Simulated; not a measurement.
`CB[SiH3]` + `CN[SiH](O)O` → `CN([SiH3])[SiH](O)O` + `BC`  (cleavage of the Si–B bond)

Computed with an electronic-structure code on PBE0-D4/def2-TZVP structures; ΔE is electronic, products minus reactants. CCSD(T)/CBS adds triple-zeta CCSD(T) − MP2 to the extrapolated MP2 energy (def2 sets, frozen cores). This one scheme is used for every species. DFT in def2-TZVPP. B3LYP here is the variant with VWN-RPA as its local correlation; programs differ in this. One conformer a species, not always the lowest.

`CB[SiH3]`:

Z-matrix (Å, degrees):
```
C
B 1 1.550
H 1 1.092 2 114.9
H 1 1.106 2 102.7 3 113.8
H 1 1.091 2 116.1 3 -131.0
Si 2 2.018 1 124.4 3 151.8
H 2 1.201 1 118.6 3 -30.5
H 6 1.494 2 107.9 1 -112.4
H 6 1.491 2 111.7 1 130.1
H 6 1.491 2 114.0 1 7.1
```

`CN[SiH](O)O`:

Z-matrix (Å, degrees):
```
C
N 1 1.448
H 1 1.094 2 111.4
H 1 1.096 2 112.8 3 122.1
H 1 1.092 2 109.5 3 -118.4
Si 2 1.696 1 125.4 3 140.5
H 2 1.007 1 114.4 3 -58.3
O 6 1.639 2 112.3 1 54.0
O 6 1.648 2 112.8 1 -61.9
H 6 1.483 2 105.3 1 175.8
H 8 0.959 6 116.0 2 -142.9
H 9 0.958 6 116.5 2 -53.5
```

`CN([SiH3])[SiH](O)O`:

Z-matrix (Å, degrees):
```
C
N 1 1.465
H 1 1.094 2 110.5
H 1 1.095 2 112.3 3 -120.0
H 1 1.094 2 110.9 3 118.8
Si 2 1.725 1 116.4 3 -162.8
Si 2 1.721 1 115.4 3 24.6
H 6 1.491 2 113.5 1 -75.3
H 6 1.487 2 109.6 1 163.7
H 6 1.488 2 108.6 1 44.2
O 7 1.634 2 114.3 1 62.7
O 7 1.638 2 109.3 1 -177.0
H 7 1.478 2 108.2 1 -52.2
H 11 0.959 7 117.7 2 72.4
H 12 0.958 7 118.5 2 41.9
```

`BC`:

Z-matrix (Å, degrees):
```
C
B 1 1.548
H 1 1.091 2 115.2
H 1 1.105 2 103.3 3 -114.8
H 1 1.091 2 115.2 3 130.4
H 2 1.199 1 120.9 3 -157.0
H 2 1.199 1 120.9 3 26.7
```

CCSD(T)/CBS gives -67.2 kJ/mol.

Task: Another level gave -65.5 kJ/mol. Which?
A. B3LYP-D4/def2-TZVPP
B. PBE0/def2-TZVPP
C. r2SCAN/def2-TZVPP
D. PBE0-D4/def2-TZVPP

Result: A. B3LYP-D4 -65.5, PBE0 -50.2, PBE0-D4 -55.2, r2SCAN -59.2 kJ/mol.

Largest T1 diagnostic among the species: 0.012.

The D4 term adds −9.0 kJ/mol with B3LYP and −4.9 kJ/mol with PBE0; it sums over pairs of atoms, weighted by their polarisabilities, and B3LYP, whose exchange is more repulsive, gets the larger term. From PBE to PBE0 (25 % exact exchange), in def2-TZVPP and without D4, ΔE moves by −6.1 kJ/mol.

CCSD(T)/CBS has its own doubt, a few kJ/mol and more with outer-core shells, so smaller differences from it don't rank the levels.

Wall times of runs on species here (7 to 15 atoms): PBE0-D4/def2-TZVPP single point (4 runs), 1.3 to 3 s each on 2 to 4 threads, plus one NVIDIA H100 GPU for one of the runs; B3LYP-D4/def2-TZVPP single point (4 runs), 2.4 to 4.9 s each on 2 to 4 threads, plus one NVIDIA H100 GPU for one of the runs; CCSD(T)/def2-TZVPP single point (4 runs), 7 s to 3.7 min each on 2 to 4 threads, plus one NVIDIA H100 GPU for one of the runs; PBE0-D4/def2-TZVP relaxation (4 runs), 12 to 63 s each on 2 to 4 threads, plus one NVIDIA H100 GPU for one of the runs; PBE0-D4/def2-TZVP vibrational analysis (2 runs), 38 s to 1.8 min each on 2 threads. They ran on AMD EPYC 7R13 or Arm Neoverse V1 (where recorded). Some hosts and some GPUs were shared, and the program was a development build.
